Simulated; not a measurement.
Someone proposes this structure and relaxes it. [HfOCl]+, start shape: linear.

```xyz
3

Hf     0.0000     0.0000     0.2041
O      0.0000     0.0000     2.4136
Cl     0.0000     0.0000    -2.6177
```
Charge +1, spin multiplicity 1.

### Question
Does this structure survive relaxation with PBE/def2-TZVP with def2 ECPs, restricted, and what comes out?

### Answer
After 8 energy evaluations the energy has fallen by 85.2 kcal/mol and the intended bonds are there, in a shape that is linear. The end point (C∞v): saddle of order 2, 190i, 190i cm⁻¹. The lowest imaginary mode moves mainly O2. The symmetry of the start probably held the run here.
Pushed off the saddle, the structure relaxes by a further 33.0 kcal/mol and now the bonds are those of the previous point, in a shape that is bent, 105° (now against before: Cl–Hf 2.28 against 2.40 Å; sorted bond angles differing by up to 75°). The end point (Cs): minimum.

Final geometry:
Distances (Å): Hf1–O2 1.725, Hf1–Cl3 2.284; angles (°): O2–Hf1–Cl3 105.0.

Spin–orbit coupling is left out, which matters for heavy atoms. Bonds are judged by distance (1.2 times the sum of covalent radii, 1.32 for bridging hydrogen, 1.5 where pieces are held stiffly; atoms across a flat four-ring of two O, N, S or halogen bridges, and doubly bridged s-block atoms, are not joined).
